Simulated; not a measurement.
The beryllium ion Be+, configuration [He] 3d1 (not the ground configuration). Calculated with a radial shooting solver on a logarithmic mesh with Libxc functionals: non-relativistic Kohn-Sham, BP86, spin-polarised, spherical densities, point nucleus; open shells are filled with parallel spins first.

Normalised radial functions P(r) = r R(r), r in bohr:

r	1s down	2s up	2p up
0.03531	0.4532	0.1050	0.0028
0.04418	0.5472	0.1267	0.0043
0.05572	0.6590	0.1523	0.0066
0.07026	0.7843	0.1808	0.0103
0.0879	0.9149	0.2099	0.0155
0.1109	1.0539	0.2400	0.0236
0.1387	1.1824	0.2659	0.0351
0.1749	1.2955	0.2850	0.0523
0.2206	1.3712	0.2900	0.0768
0.276	1.3909	0.2744	0.1093
0.348	1.3409	0.2290	0.1544
0.4354	1.2179	0.1507	0.2104
0.5491	1.0200	0.0308	0.2814
0.6925	0.7745	-0.1244	0.3630
0.8663	0.5289	-0.2937	0.4453
1.093	0.3069	-0.4630	0.5227
1.367	0.1518	-0.5890	0.5760
1.724	0.0587	-0.6540	0.5987
2.174	0.0171	-0.6557	0.5968
2.72	0.0037	-0.5696	0.5396
3.43	0.0005	-0.4129	0.4240
4.291	0.0000	-0.2448	0.2816
5.411	0.0000	-0.1084	0.1458
6.824	0.0000	-0.0340	0.0557
8.538	0.0000	-0.0073	0.0152
10.77	0.0000	-0.0009	0.0025
13.47	0.0000	-0.0001	0.0002
16.99	0.0000	0.0000	0.0000

1s down: eigenvalue -126.43 eV, 0 radial nodes, <r> = 0.416 bohr, 90 % of the charge inside 0.750 bohr. 2s up (empty): eigenvalue -15.898 eV, 1 radial node at r = 0.577 bohr, <r> = 2.34 bohr, 90 % of the charge inside 3.65 bohr. 2p up (empty): eigenvalue -12.280 eV, 0 radial nodes, <r> = 2.39 bohr, 90 % of the charge inside 3.94 bohr.

Time and hardware: the run behind this took 0.07 s (wall time) on one thread (processor not recorded).
